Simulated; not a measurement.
The numbers below are computed, except where a source is named.
W I, 74 electrons, occupied as [Xe] 4f14 5d2 6s2 5f2 (not the ground configuration). Code: a radial shooting solver on a logarithmic mesh with Libxc functionals. Model: Dirac Kohn-Sham, SOGGA, spin-unpolarised, spherical densities, point nucleus; open shells fill j = l - 1/2 first.

Unscreened Slater integrals over Kohn-Sham orbitals (eV). Large and small components are both included. Empty in this configuration: 5d5/2.

\begin{tabular}{lr}
integral & value \\ \hline
F0(5f5/2,5f5/2) & 2.3852 \\
F2(5f5/2,5f5/2) & 1.2385 \\
F4(5f5/2,5f5/2) & 0.80619 \\
F0(5f5/2,6s1/2) & 3.1109 \\
G3(5f5/2,6s1/2) & 0.16629 \\
F0(5f5/2,5d3/2) & 3.1316 \\
F2(5f5/2,5d3/2) & 0.27581 \\
G1(5f5/2,5d3/2) & 0.093464 \\
G3(5f5/2,5d3/2) & 0.054513 \\
F0(5f5/2,4f7/2) & 3.1432 \\
F2(5f5/2,4f7/2) & 0.045408 \\
F4(5f5/2,4f7/2) & 0.0069861 \\
G2(5f5/2,4f7/2) & 0.0050790 \\
G4(5f5/2,4f7/2) & 0.0036011 \\
G6(5f5/2,4f7/2) & 0.0026962 \\
F0(5f5/2,5d5/2) & 3.1308 \\
F2(5f5/2,5d5/2) & 0.28918 \\
F4(5f5/2,5d5/2) & 0.088181 \\
G1(5f5/2,5d5/2) & 0.10240 \\
G3(5f5/2,5d5/2) & 0.059615 \\
G5(5f5/2,5d5/2) & 0.041122 \\
F0(6s1/2,6s1/2) & 9.1131 \\
F0(6s1/2,5d3/2) & 10.539 \\
G2(6s1/2,5d3/2) & 2.7811 \\
F0(6s1/2,4f7/2) & 11.913 \\
G3(6s1/2,4f7/2) & 0.41019 \\
F0(6s1/2,5d5/2) & 10.470 \\
G2(6s1/2,5d5/2) & 2.9472 \\
F0(5d3/2,5d3/2) & 14.100 \\
F2(5d3/2,5d3/2) & 7.3166 \\
F0(5d3/2,4f7/2) & 18.186 \\
F2(5d3/2,4f7/2) & 4.3316 \\
G3(5d3/2,4f7/2) & 1.4868 \\
G5(5d3/2,4f7/2) & 1.1550 \\
F0(5d3/2,5d5/2) & 13.898 \\
F2(5d3/2,5d5/2) & 7.2067 \\
G2(5d3/2,5d5/2) & 7.2001 \\
G4(5d3/2,5d5/2) & 4.7485 \\
F0(4f7/2,4f7/2) & 41.121 \\
F2(4f7/2,4f7/2) & 19.841 \\
F4(4f7/2,4f7/2) & 12.509 \\
F6(4f7/2,4f7/2) & 9.0166 \\
F0(4f7/2,5d5/2) & 17.726 \\
F2(4f7/2,5d5/2) & 4.0976 \\
F4(4f7/2,5d5/2) & 1.9259 \\
G1(4f7/2,5d5/2) & 1.5766 \\
G3(4f7/2,5d5/2) & 1.3747 \\
G5(4f7/2,5d5/2) & 1.0713 \\
F0(5d5/2,5d5/2) & 13.706 \\
F2(5d5/2,5d5/2) & 7.1108 \\
F4(5d5/2,5d5/2) & 4.6880 \\
\end{tabular}

The run behind this took 0.23 s of wall time on one thread (processor not recorded).
